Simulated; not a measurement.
Coulomb parameter of the 6d shell of neutral roentgenium in the model configuration [Rn] 5f14 6d9 7s1 7p1, as a second difference U = [E(n + 0.25) + E(n - 0.25) - 2 E(n)] / (0.25)^2 with all orbitals relaxed. "Bare": the charge of the atom changes with n. "Screened": the 7p shell takes up the change at fixed total charge, which measures U(6d,6d) + U(7p,7p) - 2 U(6d,7p). All-electron calculation, Dirac Kohn-Sham, LDA (Slater exchange, Perdew-Wang correlation), spin-unpolarised, spherical densities, point nucleus; open shells are shared between the two j in proportion to 2j + 1. Program: a radial shooting solver on a logarithmic mesh with Libxc functionals.

| case | configuration | E - E(n) (eV) |
|---|---|---|
| start | [Rn] 5f14 6d9 7s1 7p1 | 0.000 |
| bare +0.25 | [Rn] 5f14 6d9.25 7s1 7p1 | -2.201 |
| bare -0.25 | [Rn] 5f14 6d8.75 7s1 7p1 | 2.742 |
| screened +0.25 | [Rn] 5f14 6d9.25 7s1 7p0.75 | -1.743 |
| screened -0.25 | [Rn] 5f14 6d8.75 7s1 7p1.25 | 1.858 |

U(bare) = 8.652 eV, U(screened by 7p) = 1.835 eV, against the Slater integral F0(6d,6d) = 13.279 eV with frozen orbitals. The step up makes a negative ion, whose loosely bound charge lowers the bare value.

Timing: 5 timed runs behind this needed 0.26 to 0.28 s of wall time each (median 0.27 s), on one thread (processor not recorded).
